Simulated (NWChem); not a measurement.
```
         SMILES          formula                          geometry optimised at
-  ------------  ---------------  ---------------------------------------------
A       I[SiH]I   SiHI2, doublet                            PBE-D3(BJ)/def2-SVP
B  O(C([O])=O)C  C2H3O3, doublet  B3LYP/6-31G* (spherical d), spin-unrestricted
C    [CH]1CCCO1   C4H7O, doublet               PBE0/def2-SVP, spin-unrestricted
D         [N]=C    CH2N, doublet         PBE-D3(BJ)/def2-SVP, spin-unrestricted
```

**Question.** Rank by dipole moment, lowest first, as NWChem gives it at B3LYP/def2-SVP; def2 core potentials past Kr. Flexible species stand in one conformer each, which need not be the lowest.

**Answer.** A (0.75 D), C (1.66 D), D (2.33 D), B (3.47 D)
